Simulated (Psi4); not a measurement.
The aim was a calculation of Cl$_{2}$Hg, triplet, at a GFN2-xTB geometry (such geometries of metal compounds can be far from the true shape) (a higher spin typed on purpose: for a closed-shell molecule this is an excited state) (core potentials on Hg) with Psi4 1.11 with PBE0/def2-SVP.

Psi4 was given this input:
```
memory 2 GB

molecule mol {
0 3
  Hg   -0.522623    0.061859   -0.510251
  Cl    2.162806    0.084353    0.272731
  Cl    0.296596   -0.375452    2.128448
}

set basis def2-svp

energy('pbe0')
print_variables()
```

Output, abridged:

```
  Basis Set: DEF2-SVP
    Blend: DEF2-SVP
    Number of shells: 28
    Number of basis functions: 68
    Number of Cartesian functions: 75
    Spherical Harmonics?: true
    Max angular momentum: 3

  Core potential: DEF2-SVP
    Number of shells: 4
    Number of ECP primitives: 10
    Number of ECP core electrons: 60
    Max angular momentum: 3

Traceback (most recent call last):
  File "psi4", line 375, in <module>
  File "<string>", line 23, in <module>
  File "site-packages/psi4/driver/driver.py", line 533, in energy
  File "site-packages/psi4/driver/procrouting/proc.py", line 2760, in run_scf
  File "site-packages/psi4/driver/procrouting/proc.py", line 1939, in scf_helper
  File "site-packages/psi4/driver/procrouting/proc.py", line 1438, in scf_wavefunction_factory

RuntimeError:
Fatal Error: RHF: RHF reference is only for singlets.
The most recent 5 function calls were:

psi::PsiException::PsiException(std::__cxx11::basic_string<char, std::char_traits<char>, std::allocator<char> >, char const*, int)

Printing out the relevant lines from the Psithon --> Python processed input file:
      Cl    2.162806    0.084353    0.272731
      Cl    0.296596   -0.375452    2.128448
    ""","mol")
    core.IO.set_default_namespace("mol")
    core.set_global_option("BASIS", "def2-svp")
--> energy('pbe0')
    print_variables()

!----------------------------------------------------------------------------------!
!                                                                                  !
! Fatal Error: RHF: RHF reference is only for singlets.                            !
! The most recent 5 function calls were:                                           !
! psi::PsiException::PsiException(std::__cxx11::basic_string<char,                 !
!     std::char_traits<char>, std::allocator<char> >, char const*, int)            !
!                                                                                  !
!----------------------------------------------------------------------------------!
```

Task: What went wrong, and how is it mended?

Result: The reference was left at its restricted default for an open shell. The program stops before any SCF cycle: `Fatal Error: RHF: RHF reference is only for singlets.`. Mend: set reference uhf or uks.
```diff
 set basis def2-svp
+set reference uks
```
The mended run converges to -1073.24514 Eh.
